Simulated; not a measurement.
Input:

```yaml
crystal:
  periodic: [false, false, false]
  atoms:
    - { symbol: B, position_ang: [0.025001, 0.163657, 0.26732] }
    - { symbol: "N", position_ang: [0.002503, 0.294164, 1.733537] }
    - { symbol: H, position_ang: [-0.86424, 0.219464, 2.264854] }
    - { symbol: H, position_ang: [0.832893, 0.531088, 2.272077] }
    - { symbol: Cl, position_ang: [1.529023, 0.419963, -0.638532] }
    - { symbol: F, position_ang: [-1.10831, -0.073098, -0.399207] }
    - { symbol: H, position_ang: [0.334631, -2.211437, 0.435233] }
    - { symbol: H, position_ang: [0.287599, -1.857602, 1.065118] }
basis:
  gaussian: { orbitals: def2-SVP }
hamiltonian:
  xc: pbe
  dispersion: d4
relax:
  f_tol: 0.03
  max_steps: 50
```

Launched with:

```bash
$ dft run input.yaml --threads 1 --pin off --max-ram 2048MiB --backend cpu --events-out ev --progress --plain --runs-dir out
```

Hardware: 1 thread of Arm Neoverse V2, on a shared host.

Question: Roughly how long does this run take, and how much memory?

Answer: 51 s, with a peak of 0.13 GiB, for 22 ionic steps.
